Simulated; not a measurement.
Question: Fl I, configuration [Rn] 5f14 6d10 7s2 7p2 (a chosen configuration; the ground configuration is not known). Method: Dirac Kohn-Sham, PBE, spin-unpolarised, spherical densities, finite nucleus; open shells are shared between the two j in proportion to 2j + 1; Fermi nuclear charge, rms radius 6.1 fm (estimated from 0.836 A^(1/3) + 0.57 fm); computed with a radial shooting solver on a logarithmic mesh with Libxc functionals. Some entries of the table are withheld. Estimate them.

| orbital | occ. | eigenvalue (eV) | r(max) (bohr) |
|---|---|---|---|
| 1s1/2 | 2 | -200919.9 | 0.005021 |
| 2s1/2 | 2 | -41184.15 | 0.03342 |
| 2p1/2 | 2 | -40232.96 | 0.02144 |
| 2p3/2 | 4 | -28219.69 | 0.03385 |
| 3s1/2 | 2 | -11080.42 | 0.09661 |
| 3p1/2 | 2 | (1) | 0.08752 |
| 3p3/2 | 4 | (2) | 0.1115 |
| 3d3/2 | 4 | -6892.593 | 0.08411 |
| 3d5/2 | 6 | -6406.755 | 0.08990 |
| 4s1/2 | 2 | -3193.107 | 0.2142 |
| 4p1/2 | 2 | (3) | 0.2081 |
| 4p3/2 | 4 | (4) | 0.2518 |
| 4d3/2 | 4 | (5) | 0.2377 |
| 4d5/2 | 6 | (6) | 0.2488 |
| 4f5/2 | 6 | -1094.806 | 0.2028 |
| 4f7/2 | 8 | -1055.732 | 0.2075 |
| 5s1/2 | 2 | -843.1772 | 0.4259 |
| 5p1/2 | 2 | -732.2252 | 0.4287 |
| 5p3/2 | 4 | -490.3827 | 0.5100 |
| 5d3/2 | 4 | -327.6761 | 0.5255 |
| 5d5/2 | 6 | -293.8736 | 0.5479 |
| 6s1/2 | 2 | -160.4890 | 0.8381 |
| 6p1/2 | 2 | -119.3637 | 0.8757 |
| 5f5/2 | 6 | -100.9219 | 0.5840 |
| 5f7/2 | 8 | -93.5523 | 0.5960 |
| 6p3/2 | 4 | -66.8517 | 1.067 |
| 6d3/2 | 4 | -19.5111 | 1.257 |
| 7s1/2 | 2 | -15.2370 | 1.893 |
| 6d5/2 | 6 | -15.1971 | 1.333 |
| 7p1/2 | 0.666667 | -6.6256 | 2.208 |
| 7p3/2 | 1.33333 | -2.5222 | 3.100 |

Answer: 
(1) 3p1/2 eigenvalue (eV): -10592.26
(2) 3p3/2 eigenvalue (eV): -7679.141
(3) 4p1/2 eigenvalue (eV): -2948.919
(4) 4p3/2 eigenvalue (eV): -2114.246
(5) 4d3/2 eigenvalue (eV): -1730.171
(6) 4d5/2 eigenvalue (eV): -1598.124

Time and hardware: the run behind this took 0.25 s of wall time on one thread (processor not recorded).
